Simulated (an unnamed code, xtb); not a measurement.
## Relative energy of two structures of CH3Al2F

Structure a: a singlet given by its coordinates. Structure b: `[F][Al]1[CH2][AlH]1`, a singlet. Both are isolated molecules in the gas phase, relaxed with B3LYP/6-31G*.

a (Å):

```xyz
7

C     1.7239   -0.0923   -0.5086
Al    0.4298   -0.4557    0.9736
Al   -2.0690    0.9923    0.6519
F    -3.3052    0.8473    1.7671
H     1.3245   -0.3866   -1.4905
H     1.9873    0.9735   -0.5798
H     2.6617   -0.6471   -0.3626
```

Close contacts (Å): C1–Al2 2.00, Al2–Al3 2.91, Al3–F4 1.67, C1–H5 1.10, C1–H6 1.10, C1–H7 1.10.

b (Å):

| atom | x (Å) | y (Å) | z (Å) |
| --- | --- | --- | --- |
| C | 0.5383 | 0.3183 | 0.1407 |
| Al | -0.2690 | -0.0652 | -1.6162 |
| Al | -1.0363 | -0.8069 | 0.5869 |
| F | -0.0765 | 0.5365 | -3.1544 |
| H | 1.3074 | -0.4829 | -0.0102 |
| H | -2.0094 | -0.9940 | 1.8414 |
| H | 1.0090 | 1.1574 | 0.6625 |

Q: Which of the two would you expect CCSD(T)/def2-TZVP electronic energies to favour?

A: Structure a; the calculation gives E(b) − E(a) = +0.418 eV.

How the difference moves with the method:

```tsv
level	geometry	E(b) − E(a) (eV)	departure from the last row (eV)	job, with rough time for the two
B3LYP/6-31G*	B3LYP/6-31G*	+0.665	+0.247	optimisation, 58 s
HF/def2-TZVP	B3LYP/6-31G*	+0.538	+0.120	part of the CCSD(T) run
MP2/def2-TZVP	B3LYP/6-31G*	+0.221	−0.197	part of the CCSD(T) run
CCSD(T)/def2-TZVP	B3LYP/6-31G*	+0.418		single point, 71 s
```

None of the levels shown reverses the order. The largest departure from CCSD(T)/def2-TZVP is that of B3LYP/6-31G*, 0.247 eV. Levels run at GFN2-xTB geometries aren't shown.

With harmonic frequencies from B3LYP/6-31G* (ideal gas, rigid rotor, one conformer each, 298.15 K, 1 atm): on the last row, ΔE + ΔZPE = +0.309 eV. A mode under 50 cm⁻¹ makes harmonic enthalpies and free energies unreliable, so none is given.

The correlated steps freeze 12 core orbitals. Run with the unnamed code; the last row on 1 thread of Arm Neoverse V1 on a shared host.
